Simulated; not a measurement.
A made-up structure of C2H2BCl, singlet:

Cl1  (-0.995, -2.089, -0.470)
C2  (-0.363, -0.555, -0.157)
C3  (-0.358, 0.906, -0.048)
B4  (0.780, 0.013, 0.250)
H5  (1.848, -0.269, 0.571)
H6  (-0.798, 1.868, -0.119)
(Å)

It is relaxed with PBE-D4/def2-SVP and then PBE0-D4/def2-TZVP. Atoms count as bonded within 1.22 times the sum of their covalent radii (H–H: 0.88 Å). The end point is not checked to be a true minimum.

Does its bonding change? (A judgement: the text doesn't fix the answer.)

The calculation gives: No: no bond forms or breaks.

Where it ends: The first stage lowers the energy by 1.12 eV in 6 steps. It ends as C₂H₂BCl ([Cl][C]1[BH][CH]1):
```xyz
6
angstrom
Cl -1.3720 -1.8401 -0.5728
C -0.3098 -0.6002 -0.1428
C -0.2910 0.7358 -0.0394
B 0.9470 0.0069 0.3033
H 2.0720 -0.0234 0.6608
H -0.9319 1.5943 -0.1817
```

Labels in which every atom is bracketed show which atoms are joined, not bond orders.

For scale, one of the runs: PBE0-D4/def2-TZVP relaxation, 142 basis functions, launched by `dft run in.yaml --threads 2 --pin off --events-out ev --progress --plain --max-ram 4352MiB`. The run took about 15 s on 2 CPU threads of an Intel Xeon (shared host).
